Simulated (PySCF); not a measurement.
Computed vibrations of Ra(SH)2

Ra(SH)2 (singlet). PySCF 2.14.0, RKS PBE, Ra CRENBL with ECP78, S def2-SVP, H def2-SVP; non-relativistic Hamiltonian with scalar-relativistic core potentials where named; density fitting; no spin-orbit coupling. Central differences of gradients.

```xyz
5

Ra    0.0000    0.0000    0.0000
S     0.0000   -0.0148    3.0301
H     0.0000    1.3038    3.3734
S     0.0000    0.0148   -3.0301
H     0.0000   -1.3038   -3.3734
```

Run from Python with OMP_NUM_THREADS=2. Where DIIS fails, smearing, a level shift and second-order steps follow.
It took 22 s on 2 threads of Intel(R) Xeon(R) 6975P-C (Granite Rapids), on a shared host.

(1) What are the harmonic wavenumbers and infrared intensities?

(2) Is this a minimum?

## Answers

(1) Modes are labelled in C2h; negative numbers are unstable modes, those under 60 cm⁻¹ near the noise; a finer grid moves soft modes by up to 10 cm⁻¹.
```csv
cm⁻¹,km/mol,symmetry
-142,–,au
-102,–,bu
-51,–,au
91,40.8,bu
179,0.0,ag
223,71.6,bu
228,0.0,ag
2614,0.0,ag
2614,23.4,bu
```

(2) No: 3 unstable; the lowest moves the atoms so:
```
Ra   0.00  0.00  0.00
S   -0.01  0.00  0.00
H    0.71  0.00  0.00
S   -0.01  0.00  0.00
H    0.71  0.00  0.00
```
